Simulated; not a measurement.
Results of a calculation; reference values are marked as such.
Am4+, 91 electrons, occupied as [Rn] 5f4.75 7p0.25 (fractional occupations, a model configuration).

Level of theory: Dirac Kohn-Sham, PBEsol, spin-unpolarised, spherical densities, finite nucleus; open shells fill j = l - 1/2 first; Fermi nuclear charge, rms radius 5.9048 fm (a radial shooting solver on a logarithmic mesh with Libxc functionals).

Energy parts (Ry):
| part | energy |
|---|---|
| total | -60971.6821 |
| kinetic | 75887.7754 |
| electron-nucleus | -158204.7095 |
| Hartree | 22343.5180 |
| exchange-correlation | -998.2659 |

Orbitals (lengths in bohr, moments of r in powers of bohr):
orbital  occ.  eigenvalue (Ry)      <r>      <r^2>  small-component weight
1s1/2       2        -9193.497  0.01302  0.0002393                1.37e-01
2s1/2       2        -1741.049  0.05381   0.003504                3.25e-02
2p1/2       2        -1683.100  0.04334   0.002393                3.28e-02
2p3/2       4        -1352.969  0.05398   0.003553                2.73e-02
3s1/2       2        -446.5473   0.1403    0.02269                1.12e-02
3p1/2       2        -419.6375   0.1314    0.02028                1.12e-02
3p3/2       4        -342.9392   0.1505    0.02636                9.60e-03
3d3/2       4        -299.9398   0.1295    0.01969                9.49e-03
3d5/2       6        -284.6551   0.1351    0.02130                9.10e-03
4s1/2       2        -118.3459   0.3040     0.1045                4.13e-03
4p1/2       2        -106.0035   0.3015     0.1036                4.03e-03
4p3/2       4        -85.67254   0.3389     0.1304                3.41e-03
4d3/2       4        -65.93682   0.3342     0.1287                3.20e-03
4d5/2       6        -62.23576   0.3452     0.1371                3.05e-03
4f5/2       6        -36.25393   0.3313     0.1282                2.71e-03
4f7/2       8        -35.26251   0.3366     0.1322                2.65e-03
5s1/2       2        -29.21384   0.6265     0.4389                1.37e-03
5p1/2       2        -24.27822   0.6486     0.4724                1.28e-03
5p3/2       4        -19.25203   0.7276     0.5941                1.06e-03
5d3/2       4        -11.97175   0.8047     0.7348                8.59e-04
5d5/2       6        -11.21694   0.8319     0.7852                8.11e-04
6s1/2       2         -6.85121    1.349      2.028                3.54e-04
6p1/2       2         -5.33793    1.480      2.449                2.93e-04
6p3/2       4         -4.42486    1.680      3.151                2.30e-04
5f5/2    4.75         -3.43295    1.167      1.618                4.29e-04
5f7/2       0         -3.33020    1.192      1.688                4.12e-04
6d3/2       0         -2.60618    2.170      5.298                1.37e-04
6d5/2       0         -2.51373    2.243      5.654                1.29e-04
7s1/2       0         -2.37928    2.899      9.311                8.89e-05
7p1/2    0.25         -1.95737    3.268      11.84                7.19e-05
7p3/2       0         -1.76017    3.608      14.42                6.10e-05

The highest occupied level is 7p1/2 at -26.631 eV. The configuration is held as typed, so some empty levels lie below it. Summed over all electrons, <r^2> = 48.58 bohr^2, which gives a Langevin (diamagnetic) susceptibility term of -38.5 x 10^-6 cm^3/mol. The electron density at the nucleus is 7.871e+06 e/bohr^3.

Run time: the run behind this took 0.28 s (wall time) on one thread (processor not recorded).
